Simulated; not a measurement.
Polarisability of the lead ion Pb2+, [Hg], at imaginary frequency. Method: non-relativistic Kohn-Sham, LB94 model potential, spin-unpolarised, spherical densities, point nucleus; relativity is left out, which matters for an element this heavy; computed with a radial shooting solver on a logarithmic mesh with Libxc functionals. Response by self-consistent Sternheimer equations with the Hartree and adiabatic LDA kernel.

w (hartree),alpha1(iw) (bohr^3),alpha2(iw) (bohr^5)
0.00266,17.24,67.99
0.0143,17.22,67.96
0.0360,17.10,67.79
0.0697,16.71,67.26
0.118,15.81,65.93
0.186,14.17,63.14
0.280,11.81,57.95
0.413,9.154,49.64
0.605,6.746,38.53
0.892,4.820,26.56
1.35,3.302,16.25
2.12,2.053,8.838
3.59,1.055,4.101
6.94,0.4029,1.407
17.5,0.09919,0.2629

Static values: alpha1 = 17.25 bohr^3 (2.556 angstrom^3; uncoupled 34.82), alpha2 = 67.99 bohr^5, alpha3 = 535.6 bohr^7. C6 = 112.6, C8 = 2629, triple-dipole C9 = 1283 atomic units. One-pole (London) frequency 4 C6 / (3 alpha1^2) = 0.505 hartree, against 1.120 for minus the highest occupied eigenvalue.

The calculation behind this needed 1.3 s of wall time on one thread (processor not recorded).
